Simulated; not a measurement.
Q: The mean radii <r> (bohr) of the occupied orbitals of an atom or ion are listed with their occupations. Method: Dirac Kohn-Sham, PBE, spin-unpolarised, spherical densities, finite nucleus; Fermi nuclear charge, rms radius of each element as measured or else 0.836 A^(1/3) + 0.57 fm; computed with a radial shooting solver on a logarithmic mesh with Libxc functionals.

orbital  occ.      <r>
1s1/2       2  0.01052
2s1/2       2  0.04319
2p1/2       2  0.03386
2p3/2       4  0.04655
3s1/2       2   0.1139
3p1/2       2   0.1056
3p3/2       4   0.1282
3d3/2       4   0.1095
3d5/2       6   0.1158
4s1/2       2   0.2447
4p1/2       2   0.2404
4p3/2       4   0.2822
4d3/2       4   0.2741
4d5/2       6   0.2855
4f5/2       6   0.2655
4f7/2       8   0.2708
5s1/2       2   0.4883
5p1/2       2   0.4981
5p3/2       4   0.5824
5d3/2       4   0.6225
5d5/2       6   0.6490
6s1/2       2    1.028
6p1/2       2    1.111
5f5/2       6   0.7926
6p3/2       4    1.355
5f7/2       8   0.8131
6d3/2       2    1.826
7s1/2       1    2.502
6d5/2       3    1.943

Name the element and its charge. Open shells, if any, are shared by 2j + 1.

A: Z = 108, hassium, charge +2: Hs2+ in [Rn] 5f14 6d5 7s1. The 1s radius gives Z: for a bare nucleus <r> = (2 gamma + 1)/(2Z) with gamma = sqrt(1 - (Z/c)^2), 0.01033 bohr for Z = 108, and screening makes it slightly larger (0.01052 here). The occupations add up to 106, and the charge is Z minus that.

The calculation behind this needed 0.29 s (wall time) on one thread (processor not recorded).
